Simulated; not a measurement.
The numbers below are computed, except where a source is named.
The uranium ion U2+, configuration [Xe] 4f14 5d10 5f4 6p6 6d2 (not the ground configuration).

Level of theory: Dirac Kohn-Sham, LDA (Slater exchange, Perdew-Wang correlation), spin-unpolarised, spherical densities, point nucleus; open shells fill j = l - 1/2 first (a radial shooting solver on a logarithmic mesh with Libxc functionals).

Energy parts (Ry):
part                        energy
total                  -56129.5772
kinetic                 68861.5959
electron-nucleus      -144903.0994
Hartree                 20839.8327
exchange-correlation     -927.9063

Orbitals (lengths in bohr, moments of r in powers of bohr; r(max) is where P^2 peaks):
orbital	occ.	eigenvalue (Ry)	r(max)	<1/r>	<r^2>
1s1/2	2	-8508.715	0.008117	123.0	0.0002616
2s1/2	2	-1590.093	0.04854	31.07	0.003856
2p1/2	2	-1533.352	0.03464	30.95	0.002658
2p3/2	4	-1252.143	0.04359	22.78	0.003823
3s1/2	2	-402.1818	0.1370	11.29	0.02496
3p1/2	2	-376.4116	0.1269	11.19	0.02242
3p3/2	4	-311.6249	0.1446	9.026	0.02855
3d3/2	4	-270.8151	0.1112	8.932	0.02142
3d5/2	6	-257.6682	0.1159	8.497	0.02305
4s1/2	2	-103.2635	0.3050	4.840	0.1158
4p1/2	2	-91.66999	0.3009	4.727	0.1156
4p3/2	4	-74.76180	0.3356	3.980	0.1433
4d3/2	4	-56.29592	0.3233	3.802	0.1427
4d5/2	6	-53.18751	0.3333	3.648	0.1515
4f5/2	6	-28.89508	0.2832	3.382	0.1453
4f7/2	8	-28.08537	0.2875	3.324	0.1497
5s1/2	2	-23.85681	0.6337	2.149	0.4982
5p1/2	2	-19.35337	0.6522	2.036	0.5420
5p3/2	4	-15.33304	0.7248	1.758	0.6734
5d3/2	4	-8.75713	0.7844	1.534	0.8569
5d5/2	6	-8.16271	0.8085	1.476	0.9137
6s1/2	0	-4.66454	1.347	0.9120	2.388
6p1/2	2	-3.34526	1.467	0.8108	2.971
6p3/2	4	-2.65902	1.657	0.6985	3.838
5f5/2	4	-1.42027	1.051	0.9496	2.380
5f7/2	0	-1.35537	1.071	0.9263	2.508
6d3/2	2	-1.17729	2.191	0.4896	7.659
6d5/2	0	-1.12091	2.277	0.4700	8.248
7p1/2	0	-0.86211	3.632	0.3172	17.69
7p3/2	0	-0.75259	4.073	0.2845	21.84

The highest occupied level is 6d3/2 at -16.018 eV. The configuration is held as typed, so some empty levels lie below it. Summed over all electrons, <r^2> = 64.86 bohr^2, which gives a Langevin (diamagnetic) susceptibility term of -51.4 x 10^-6 cm^3/mol. The density falls to 0.001 e/bohr^3 at r = 4.20 bohr.

Timing: the run behind this needed 0.17 s on one thread (processor not recorded).
